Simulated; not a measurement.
Te8+, 44 electrons, occupied as [Kr] 4d8 (the NIST ground configuration). All-electron calculation, Dirac Kohn-Sham, PBE, spin-unpolarised, spherical densities, point nucleus; open shells fill j = l - 1/2 first. Program: a radial shooting solver on a logarithmic mesh with Libxc functionals.

Radial electron density D(r) = 4 pi r^2 rho(r):

r (bohr),D(r) (e/bohr)
0.003472,14.16
0.003914,16.89
0.004449,20.25
0.005056,24.09
0.005747,28.41
0.006531,33.19
0.007423,38.35
0.008437,43.77
0.009589,49.26
0.0109,54.59
0.01239,59.46
0.01408,63.54
0.016,66.50
0.01819,68.10
0.02067,68.22
0.02349,66.94
0.0267,64.65
0.03035,62.00
0.03449,59.89
0.0392,59.26
0.04455,60.89
0.05063,65.04
0.05709,70.81
0.06489,77.75
0.07375,83.67
0.08382,86.58
0.09526,85.22
0.1083,79.69
0.1231,71.81
0.1399,64.58
0.159,60.95
0.1807,62.20
0.2053,66.92
0.2334,71.41
0.2652,71.45
0.3015,64.76
0.3426,52.48
0.3894,38.65
0.4426,27.91
0.503,22.87
0.5717,22.88
0.6498,24.82
0.7385,25.41
0.8327,23.27
0.9464,18.50
1.076,12.76
1.222,7.625
1.389,3.938
1.579,1.748
1.795,0.6592
2.04,0.2065
2.318,0.05218
2.635,0.01028
2.995,0.001522

D(r) has 4 maxima, at r = 0.0195, 0.0859, 0.249, 0.715 bohr, and minima at 0.0383, 0.164, 0.532 bohr, inside which lie 2.03, 11.21, 28.98 electrons.

Run time: the calculation behind this needed 0.13 s of wall time on one thread (processor not recorded).
